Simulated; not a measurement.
Ionisation ladder of silver, from Ag5+ to Ag9+. Each ion is in the ground configuration listed by NIST, and IE = E(next ion) - E(this ion). Method: Dirac Kohn-Sham, BLYP, spin-unpolarised, spherical densities, finite nucleus; open shells fill j = l - 1/2 first; Fermi nuclear charge, rms radius 4.5454 fm; computed with a radial shooting solver on a logarithmic mesh with Libxc functionals.

| species | configuration | E (hartree) | IE, Delta-SCF (eV) | -e(HOMO) (eV) | HOMO | <r> HOMO (bohr) | IE, NIST (eV) | kind | error (eV) |
|---|---|---|---|---|---|---|---|---|---|
| Ag5+ | [Kr] 4d6 | -5310.93083 | 85.655 | 76.611 | 4d5/2 | 1.16 | 82 | theory | +3.655 |
| Ag6+ | [Kr] 4d5 | -5307.78308 | 104.38 | 94.860 | 4d5/2 | 1.13 | 106 | theory | -1.6 |
| Ag7+ | [Kr] 4d4 | -5303.94732 | 124.95 | 114.94 | 4d3/2 | 1.08 | 125 | theory | -0.1 |
| Ag8+ | [Kr] 4d3 | -5299.35555 | 145.53 | 135.10 | 4d3/2 | 1.05 | 145 | theory | +0.4 |
| Ag9+ | [Kr] 4d2 | -5294.00755 | 166.90 | 156.08 | 4d3/2 | 1.03 | 167 | theory | -0.1 |

Reference values: NIST Atomic Spectra Database (exp. = measured, semi-emp. = semi-empirical, theory = theoretical value adopted there). The ionisation energy per charge of the ion left behind rises most, in proportion, at Ag7+ ([Kr] 4d4), from 14.911 to 15.619 eV. Spin polarisation and multiplet splitting are left out, so open shells lie too high by an amount that depends on their filling.

Beside tabulated values, note that spin-unpolarised runs miss the spin-polarisation part of the exchange energy of open shells.

Cost: 6 timed runs behind this took 0.1 to 2.8 s of wall time each (median 0.11 s), on one thread (processor not recorded).
